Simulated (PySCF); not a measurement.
CH₃Se, charge -1, singlet, geometry from GFN2-xTB (a state made from the parent by changing its charge) (in this run its highest filled SCF level lies above zero, so its values depend strongly on the basis, on diffuse functions most of all). Base run: SVWN5/pcseg-1 run with PySCF.

Geometry (Å):
```xyz
5

C     -1.5123     0.0180    -0.0212
Se     0.4313    -0.0051     0.0061
H     -1.8596    -0.6103    -0.8383
H     -1.8494     1.0417    -0.1677
H     -1.8815    -0.3649     0.9275
```
Charge -1, spin multiplicity 1.
All else is at PySCF's defaults.
Base energy -2437.41155 Eh.

The base run was repeated with changes; each row names its change, and settings that it needs were set with it.

```json
[
 {"change": "base", "ΔE vs base (µEh)": "0.0", "grid points": "63968", "electrons on the grid": "44.00000", "outcome": "converged"},
 {"change": "grids.prune = off", "ΔE vs base (µEh)": "0.0", "grid points": "107016", "electrons on the grid": "44.00000", "outcome": "converged"},
 {"change": "grids.prune = dft.gen_grid.sg1_prune", "ΔE vs base (µEh)": "-", "grid points": "-", "electrons on the grid": "-", "outcome": "input refused"},
 {"change": "grids.becke_scheme = stratmann", "ΔE vs base (µEh)": "0.8", "grid points": "63968", "electrons on the grid": "44.00000", "outcome": "converged"},
 {"change": "grids.atom_grid = (30, 110)", "ΔE vs base (µEh)": "-963", "grid points": "12312", "electrons on the grid": "44.00090", "outcome": "converged"},
 {"change": "grids.atom_grid = (75, 302)", "ΔE vs base (µEh)": "0.8", "grid points": "71712", "electrons on the grid": "44.00000", "outcome": "converged"},
 {"change": "grids.radi_method = delley", "ΔE vs base (µEh)": "7.4", "grid points": "68496", "electrons on the grid": "44.00000", "outcome": "converged"},
 {"change": "grids.atom_grid = (99, 590)", "ΔE vs base (µEh)": "0.9", "grid points": "159344", "electrons on the grid": "44.00000", "outcome": "converged"},
 {"change": "grids.level = 2", "ΔE vs base (µEh)": "1.0", "grid points": "40400", "electrons on the grid": "44.00000", "outcome": "converged"},
 {"change": "grids.level = 1", "ΔE vs base (µEh)": "-15.9", "grid points": "19928", "electrons on the grid": "44.00003", "outcome": "converged"},
 {"change": "grids.radi_method = mura_knowles", "ΔE vs base (µEh)": "0.0", "grid points": "61128", "electrons on the grid": "44.00000", "outcome": "converged"}
]
```

- grids.prune = dft.gen_grid.sg1_prune: ended with `IndexError: index 34 is out of bounds for axis 0 with size 19`
